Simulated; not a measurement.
Reaction (redistribution): `CC[SiH2][GaH2]` + `[Br][SnH3]` → `CC[SiH2]Br` + `[GaH2][SnH3]`

Program: an electronic-structure code. Geometries: PBE0-D4/def2-TZVP. ΔE: electronic, gas phase. CBS: MP2 limit from def2 TZ/QZ plus the TZ coupled-cluster correction, frozen cores. DFT in def2-TZVPP. B3LYP here is the variant with VWN-RPA as its local correlation; programs differ in this. Elements past krypton have def2 core potentials. For Br, Ga, Sn outer-core shells are correlated without core-valence functions, which leaves a few kJ/mol of doubt a bond. Scalar relativity is left out up to krypton. One conformer a species, not always the lowest.

```json
{"level": "B3LYP-D4", "ΔE (kJ/mol)": "-32.7"}
{"level": "r2SCANh-D4", "ΔE (kJ/mol)": "-35.1"}
{"level": "PBE-QIDH", "ΔE (kJ/mol)": "-38.2"}
{"level": "RPA@PBE/def2-TZVPP", "ΔE (kJ/mol)": "-34.7"}
```

Task: What does CCSD(T)/CBS give? (An estimate is asked.)

Result: Computed: -36.0 kJ/mol. The listed levels differ from it by 3.3, 0.9, -2.2, 1.3 kJ/mol.

Largest T1 diagnostic among the species: 0.014.

Leaving LDA and LC-ωPBE aside and taking each functional with its dispersion term where it has one, the values, not all of them listed here, spread over 13.0 kJ/mol, from PBE-QIDH to B97M-V. LDA lies −4.9 kJ/mol from PBE without D4. At CCSD(T), def2-SVP lies +6.5 kJ/mol from the extrapolated value and def2-TZVPP −1.0 kJ/mol.

CCSD(T)/CBS has its own doubt, a few kJ/mol and more with outer-core shells, so smaller differences from it don't rank the levels.

Wall times of runs on species here (5 to 13 atoms): LC-wPBE/def2-TZVPP single point (3 runs), 1.9 to 2.2 s each; B3LYP-D4/def2-TZVPP single point (4 runs), 2.9 to 3.9 s each; B97M-V/def2-TZVPP single point (4 runs), 4.8 to 7 s each; PBE0-D4/def2-TZVP vibrational analysis (4 runs), 31 s to 1.9 min each. They ran on 2 to 4 threads of various Arm Neoverse and Intel Xeon processors (where recorded). Some hosts were shared, and the program was a development build.
